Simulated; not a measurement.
Results of a calculation; reference values are marked as such.
Species: the plutonium ion Pu39+. Configuration: [Kr] 4d10 4f9. Level of theory: scalar-relativistic Kohn-Sham, LDA (Slater exchange, VWN5 correlation), spin-polarised, spherical densities, finite nucleus; open shells are filled with parallel spins first (spin-orbit coupling, left out, can overturn this in heavy ions); Fermi nuclear charge, rms radius 5.8948 fm (a radial shooting solver on a logarithmic mesh with Libxc functionals).

Normalised radial functions P(r) = r R(r), r in bohr:

r	4s down	4f up	4f down
0.001487	0.4077	0.0000	0.0000
0.002183	0.4944	0.0000	0.0000
0.003205	0.5718	0.0000	0.0000
0.004705	0.6115	0.0000	0.0000
0.006908	0.5669	0.0001	0.0001
0.01014	0.3773	0.0005	0.0005
0.01489	-0.0009	0.0020	0.0020
0.02186	-0.5142	0.0077	0.0077
0.03209	-0.8977	0.0276	0.0276
0.04712	-0.6830	0.0909	0.0909
0.06917	0.3420	0.2646	0.2643
0.1016	1.2989	0.6499	0.6490
0.1491	0.5682	1.2716	1.2690
0.2189	-1.4945	1.8393	1.8344
0.3214	-2.1000	1.7869	1.7856
0.4718	-0.9190	1.0243	1.0293
0.6927	-0.1247	0.2755	0.2797
1.017	-0.0035	0.0237	0.0245
1.493	0.0000	0.0004	0.0004

4s down: eigenvalue -2847.6 eV, 3 radial nodes at r = 0.0149, 0.0622, 0.167 bohr, <r> = 0.302 bohr, 90 % of the charge inside 0.429 bohr. 4f up: eigenvalue -1756.3 eV, 0 radial nodes, <r> = 0.308 bohr, 90 % of the charge inside 0.465 bohr. 4f down: eigenvalue -1745.4 eV, 0 radial nodes, <r> = 0.309 bohr, 90 % of the charge inside 0.467 bohr.

Time and hardware: the run behind this needed 0.23 s on one thread (processor not recorded).
